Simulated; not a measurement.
A geometry optimisation was started from the structure below. C5H11Si (intended: SMILES [CH]=C[Si](C)(C)C), every atom displaced at random, sigma 0.20 A.

```xyz
17

C      0.5211     2.1461    -1.3431
C      0.5521     1.4250    -0.4680
Si     0.0015    -0.0652     0.4550
C     -0.5233    -0.0674     1.6569
C     -1.6498    -0.2948    -0.8633
C      1.8385    -1.2249    -0.4897
H     -0.1827     2.1385    -2.3083
H      1.2811     1.8142     0.6386
H     -0.1559    -1.2996     2.3047
H     -1.1605     0.4610     2.2197
H      0.2183     0.4011     2.5842
H     -2.5077     0.3637    -0.6613
H     -1.3419    -0.2506    -1.6344
H     -1.6575    -1.4551    -0.9449
H      2.3440    -1.1037     0.6235
H      0.9857    -1.9899    -0.1486
H      1.4369    -0.9984    -1.6211
```
Charge 0, spin multiplicity 2.

Q: What does the optimisation end at, by PBE/def2-TZVP, unrestricted?

A: After 15 energy evaluations the energy has fallen by 425.7 kcal/mol and the intended bonds are there. Against the start: Newly counted as bonds: C2–H8 (1.38 → 1.10 Å), Si3–C6 (2.37 → 1.89 Å), C4–H9 (1.44 → 1.10 Å). The end point (Cs): minimum.

Final geometry:
Bonds (Å): C1–C2 1.310, C1–H7 1.090, C2–Si3 1.901, C2–H8 1.102, Si3–C4 1.887, Si3–C5 1.883, Si3–C6 1.887, C4–H9 1.101, C4–H10 1.100, C4–H11 1.100, C5–H12 1.100, C5–H13 1.100, C5–H14 1.101, C6–H15 1.100, C6–H16 1.101, C6–H17 1.100; angles (°): C2–C1–H7 136.7, C1–C2–Si3 123.9, C1–C2–H8 119.8, Si3–C2–H8 116.4, C2–Si3–C4 108.2, C2–Si3–C5 109.7, C2–Si3–C6 108.2, C4–Si3–C5 110.5, C4–Si3–C6 109.7, C5–Si3–C6 110.5, Si3–C4–H9 110.8, Si3–C4–H10 111.1, Si3–C4–H11 111.2, H9–C4–H10 108.0, H9–C4–H11 107.7, H10–C4–H11 107.8, Si3–C5–H12 111.4, Si3–C5–H13 111.4, Si3–C5–H14 110.4, H12–C5–H13 108.0, H12–C5–H14 107.7, H13–C5–H14 107.7, Si3–C6–H15 111.2, Si3–C6–H16 110.8, Si3–C6–H17 111.1, H15–C6–H16 107.7, H15–C6–H17 107.8, H16–C6–H17 108.0.

At the end point <S²> = 0.76. Bonds are judged by distance (1.2 times the sum of covalent radii, 1.32 for bridging hydrogen, 1.5 where pieces are held stiffly; atoms across a flat four-ring of two O, N, S or halogen bridges, and doubly bridged s-block atoms, are not joined).
